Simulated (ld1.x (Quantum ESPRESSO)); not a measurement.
Pseudopotential generation for chromium: PAW, LDA (PZ), scalar-relativistic.

ld1.x (Quantum ESPRESSO) 7.5 was run on this input:

```
&input
   title='Cr', zed=24., rel=1, dft='PZ', iswitch=3,
   config='[Ar] 3d6 4s0 4p0',
   nld=3, rlderiv=4.45, eminld=-2.0, emaxld=5.0, deld=0.02
 /
 &inputp
   pseudotype=3, lpaw=.true., tm=.true., lloc=-1, rcloc=1.35,
   nlcc=.true., new_core_ps=.true., rcore=0.80,
   which_augfun='PSQ', rmatch_augfun_nc=.true.,
   file_pseudopw='Cr.UPF', file_wfcaegen='ae.wfc', file_wfcncgen='nc.wfc', file_beta='beta', file_chi='chi', file_wfcusgen='us.wfc'
 /
6
4S  1  0   0.00   0.00  2.65  3.10  0.0
4S  1  0   0.00   2.20  2.65  3.10  0.0
4P  2  1   0.00   0.00  3.30  4.10  0.0
4P  2  1   0.00   3.80  3.30  4.10  0.0
3D  3  2   6.00   0.00  1.10  1.25  0.0
3D  3  2   0.00   0.65  1.10  1.25  0.0
 &test
   configts(1)='3d6 4s0 4p0'
 /
```

Command:

```bash
ld1.x < Cr.in > Cr.out
```

The program printed (shortened: banner, matrices, multipoles, cross overlaps and the repeated all-electron block are left out):

```
[... start of the log left out ...]
     s(3D/3D) =  1.000002  <r> =   1.7726  <r2> =    4.9049  r(max) =   0.8474
     s(4S/4S) =  1.000000  <r> =   3.5502  <r2> =   14.7776  r(max) =   2.8135
     s(4P/4P) =  1.000000  <r> =   5.5486  <r2> =   37.1141  r(max) =   4.1973

     ------------------------ End of All-electron run ------------------------

     --------------------- Generating PAW atomic setup --------------------

      Generating local potential from pseudized AE potential:
      Matching radius rcloc =   1.3500

      Local pseudo, rcloc= 1.346 Estimated cut-off energy=    13.73 Ry

      Computing core charge for nlcc:

       r > 0.81 : true rho core
      Core charge pseudized with two Bessel functions
      Integrated core pseudo-charge :   9.19
      Wfc-us  4S rcutus= 3.071  Estimated cut-off energy=     4.82 Ry
      Wfc-us  4S rcutus= 3.071  Estimated cut-off energy=    11.24 Ry
      Wfc-us  4P rcutus= 4.145  Estimated cut-off energy=     4.35 Ry
      Wfc-us  4P rcutus= 4.145  Estimated cut-off energy=     7.53 Ry
      Wfc-us  3D rcutus= 1.249  Estimated cut-off energy=    72.44 Ry
      Wfc-us  3D rcutus= 1.249  Estimated cut-off energy=    75.54 Ry

     Required augmentation: PSQ   radius:    4.100000

     Q pseudized with Bessel functions
     Expected ecutrho=     408.9487 due to l1=  2   l2=  2

 %%%%%%%%%%%%%%%%%%%%%%%%%%%%%%%%%%%%%%%%%%%%%%%%%%%%%%%%%%%%%%%%%%%%%%%%%%%%%%
     Error in routine new_paw_hamiltonian (1):
     negative rho
 %%%%%%%%%%%%%%%%%%%%%%%%%%%%%%%%%%%%%%%%%%%%%%%%%%%%%%%%%%%%%%%%%%%%%%%%%%%%%%

     stopping ...
```

The run stopped because the spherical valence density built from the smooth waves and the augmentation charge turned negative at some radius.

The run took about 0.17 s on one core of a shared server CPU.
